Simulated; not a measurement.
Born–Oppenheimer molecular dynamics of C2H4NSi (8 atoms, charge 1, multiplicity 1). It starts from a relaxed structure.

Method: RKS PBE0/def2-SVP.

```json
{"ensemble": "NVT, Langevin thermostat", "time step": "0.5 fs", "steps asked": "300", "set temperature": "400 K", "friction": "0.02 /fs", "seed": "198334"}
```

First frame:

```xyz
8
Properties=species:S:1:pos:R:3
C 2.127 -1.120 -1.595
C 1.429 -0.514 -0.630
N 0.729 0.046 0.250
Si -1.173 0.260 0.218
H 1.246 0.425 1.066
H -1.532 -0.401 -1.053
H -1.546 -0.433 1.474
H -1.281 1.738 0.270
```

Problem. What does the run give?

Solution. All steps were run.

```json
{
  "steps done": "300",
  "time covered": "150 fs",
  "mean temperature over the second half": "224 K",
  "spread of the potential energy over the second half": "7.3 meV per atom",
  "mean potential energy of the second half above the start": "23.1 meV per atom"
}
```

The mean temperature of the second half is 44 % below the set value. A run of 0.15 ps of so small a system gives no equilibrium averages. Limits of this set-up: the dipole of an ion depends on the origin.

Problem. What happens to the structure?

Solution. The same pairs are bonded in the first frame and the last. Pairs count as bonded within 1.25 times the sum of covalent radii (0.12 Å more for H–H). Another seed would give other details.

Problem. How do temperature and energy run in time?

Solution. 
```tsv
time (fs)	T (K)	potential energy less start (eV)
0.0	350	0.000
12.5	291	0.154
25.0	229	0.212
37.5	392	0.234
50.0	480	0.233
62.5	436	0.226
75.0	283	0.208
87.5	152	0.155
100.0	291	0.107
112.5	167	0.190
125.0	271	0.181
137.5	175	0.276
150.0	272	0.330
```

Run time: 8.5 min on 1 CPU thread of a shared host.
